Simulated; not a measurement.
Reactions of CH₄AlBrOS (`C[O][Al]([SH])[Br]`).

Calculated with an electronic-structure code (gas phase, PBE0-D4/def2-TZVP geometries, no zero-point term in ΔE). CCSD(T)/CBS is the MP2 limit (def2-TZVPP, def2-QZVPP) plus CCSD(T) − MP2 in def2-TZVPP, frozen cores. This one scheme is used for every species. Elements past krypton have def2 core potentials. For Br, Ge, In, W outer-core shells are correlated without core-valence functions, which leaves a few kJ/mol of doubt a bond. Scalar relativity is left out up to krypton. Each species was taken in one conformer, which may not be the lowest.

Order these by ΔE at CCSD(T)/CBS, lowest first. (Estimate.)
A. `C[O][Al]([SH])[Br]` + `[NH2][Al]([SH])[Cl]` → `[SH][Al]([SH])[Br]` + `C[O][Al]([NH2])[Cl]`
B. `C[O][Al]([SH])[Br]` + `[CH3][InH][Cl]` → `C[O][AlH][Br]` + `[CH3][In]([SH])[Cl]`
C. `C[O][Al]([SH])[Br]` + `FC1(Br)C=C1` → `[SH][Al]([Br])[Br]` + `COC1(F)C=C1`
D. `C[O][Al]([SH])[Br]` + `CCBNC` → `C[CH2][Al]([SH])[O]C` + `CNBBr`
E. `C[O][Al]([SH])[Br]` + `C[O][W](=[O])(=[O])[N](C)C` → `C[N](C)[Al]([SH])[Br]` + `C[O][W](=[O])(=[O])[O]C`
F. `C[O][Al]([SH])[Br]` + `SBCl` → `C[O][Al]([SH])[SH]` + `ClBBr`
G. `C[O][Al]([SH])[Br]` + `[F][GeH]([Cl])[O][SiH3]` → `[F][Al]([SH])[Br]` + `C[O][GeH]([Cl])[O][SiH3]`

C (-0.42 eV), G (-0.27 eV), A (+0.01 eV), B (+0.12 eV), E (+0.25 eV), F (+0.58 eV), D (+0.89 eV).

Largest T1 diagnostic: 0.021, for `C[O][W](=[O])(=[O])[O]C`.

Wall-clock times of runs on species here (4 to 17 atoms): PBE0-D4/def2-TZVPP single point (22 runs), 1.3 to 30 s each on 2 to 4 threads, plus one NVIDIA H100 GPU for 5 of the runs; CCSD(T)/def2-QZVPP single point (2 runs), 2.1 to 5.5 min each on 2 threads, plus one NVIDIA H100 GPU for one of the runs. They ran on various AMD EPYC and Arm Neoverse processors (where recorded). Some hosts and some GPUs were shared with other jobs. The program was a development build.
